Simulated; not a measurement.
The same ligand exchange along the group O, S, Se.

Calculated with an electronic-structure code (gas phase, PBE0-D4/def2-TZVP geometries, no zero-point term in ΔE). CBS: MP2 limit from def2 TZ/QZ plus the TZ coupled-cluster correction, frozen cores. Small cases extrapolate CCSD(T) itself. DFT in def2-TZVPP. For Se outer-core shells are correlated without core-valence functions, which leaves a few kJ/mol of doubt a bond. Scalar relativity is left out up to krypton. One conformer a species, not always the lowest.

```csv
reaction,PBE0-D4 (kJ/mol),r2SCAN-D4 (kJ/mol),CCSD/CBS(def2) (kJ/mol),HF/CBS(def2) (kJ/mol),CCSD(T)/CBS(def2) (kJ/mol)
`CCBO` + HCl → `OBCl` + ethane,-102,-106,-99,-108,-100
`CCBS` + HCl → `SBCl` + ethane,-85,-88,-84,-90,-84
`CCB[SeH]` + HCl → `ClB[SeH]` + ethane,-84,-88,-81,-89,-82
```

Largest T1 diagnostic: 0.013, for `SBCl`.

Extrapolated directly: `CCBS` + HCl → `SBCl` + ethane.

Wall times of runs on species here: PBE0-D4/def2-TZVP vibrational analysis (7 runs), 1.5 s to 4.3 min each. They ran on 2 threads (processor not recorded). Development build of the program.
